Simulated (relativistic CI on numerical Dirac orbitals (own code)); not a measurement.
Th²⁺: computed level list

These numbers are calculated, not measured: Dirac-Coulomb-Breit CI, orbitals from a KLI potential per configuration, QED by a radiative potential, valence Slater integrals scaled by 0.85 (own radial code, finite nucleus).

Configuration list (outside the closed core [Rn]): 5f2.

The lowest level is 5f2 3H_4, with 93 % of that term; Hund's rules for 5f2 give 3H with J = 4, in agreement.

```tsv
No.	Configuration	Term	J	E (cm⁻¹)	%	Next component (%)	Lifetime (s)
1	5f2	3H	4	0.0	93	7 1G	
2	5f2	3H	5	2628.1	100		2.25e+00
3	5f2	3F	2	3555.5	95	5 1D	
4	5f2	3H	6	5194.6	99	1 1I	2.67e+00
5	5f2	1G	4	5215.8	52	42 3F	3.66e+00
6	5f2	3F	3	5331.7	100		6.62e+00
7	5f2	3F	4	8518.1	57	41 1G	1.16e+00
8	5f2	1D	2	12311.7	78	18 3P	7.78e-01
9	5f2	3P	0	14425.8	97	3 1S	6.17e+00
10	5f2	1I	6	14708.6	99	1 3H	1.18e+00
11	5f2	3P	1	15220.2	100		3.69e+00
12	5f2	3P	2	16859.6	82	17 1D	9.99e-01
13	5f2	1S	0	31724.4	97	3 3P	9.02e-02
```

Energies count from the lowest computed level; lifetimes are radiative, by E1, M1, E2, M2 decay to levels of this space only; some are left blank where a channel outside the calculation adds to the decay or the decay crosses a small, uncertain gap.

The mean weight of the leading LS term, summed over parents, in these 13 levels is 88 %, and that of the leading jj configuration (from the same eigenvectors) 84 %.

One configuration and one scale for all Slater integrals: terms of lower spin can come out thousands of cm⁻¹ low, and their order can be wrong.

Landé's interval rule says that E(J) − E(J−1) = AJ with one A. For the ground term the intervals give A = 525.6, 427.7 cm⁻¹ for J = 5, 6; the multiplet is regular.

LS names give the leading component of a level, which can be under half, so a name can repeat, a term be missing and a line seem to break the LS rules.

Timing: the calculation behind this took 0.38 s of wall time on one thread (processor not recorded).
